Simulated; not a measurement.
The numbers below are computed, except where a source is named.
All-electron atom: Fl in [Rn] 5f14 6d10 7s2 7p1 7d1 (a chosen configuration; the ground configuration is not known). Code: a radial shooting solver on a logarithmic mesh with Libxc functionals. Model: Dirac Kohn-Sham, LDA (Slater exchange, Perdew-Wang correlation), spin-unpolarised, spherical densities, finite nucleus; open shells fill j = l - 1/2 first; Fermi nuclear charge, rms radius 6.1 fm (estimated from 0.836 A^(1/3) + 0.57 fm).

Normalised radial functions P(r) = r R(r) (large component), r in bohr:

r,5f7/2,7p3/2
0.0005249,0.0000,0.0003
0.0007524,0.0000,0.0006
0.00107,0.0000,0.0011
0.001533,0.0000,0.0020
0.00218,0.0000,0.0037
0.003125,0.0000,0.0067
0.00448,0.0000,0.0119
0.00637,0.0001,0.0201
0.00913,0.0004,0.0326
0.01298,0.0014,0.0481
0.01861,0.0051,0.0628
0.02646,0.0164,0.0647
0.03792,0.0503,0.0366
0.05392,0.1344,-0.0254
0.07729,0.3135,-0.0848
0.1099,0.5793,-0.0575
0.1575,0.7831,0.0689
0.224,0.5774,0.1113
0.321,-0.2241,-0.0620
0.4601,-1.1228,-0.1624
0.6543,-1.3303,0.0673
0.9378,-0.8543,0.2662
1.333,-0.3272,0.0559
1.911,-0.0690,-0.3598
2.718,-0.0076,-0.5861
3.895,-0.0003,-0.5097
5.539,0.0000,-0.2836
7.939,0.0000,-0.0973
11.29,0.0000,-0.0182
16.18,0.0000,-0.0013
23.01,0.0000,0.0000
32.98,0.0000,0.0000

5f7/2: eigenvalue -96.620 eV, 1 radial node at r = 0.295 bohr, <r> = 0.683 bohr, 90 % of the charge inside 1.02 bohr. 7p3/2 (empty): eigenvalue -4.906 eV, 5 radial nodes at r = 0.0474, 0.131, 0.290, 0.606, 1.40 bohr, <r> = 3.61 bohr, 90 % of the charge inside 5.43 bohr.

Cost: the run behind this took 0.21 s of wall time on one thread of AMD EPYC 7R43. The host was shared, so the time is rough.
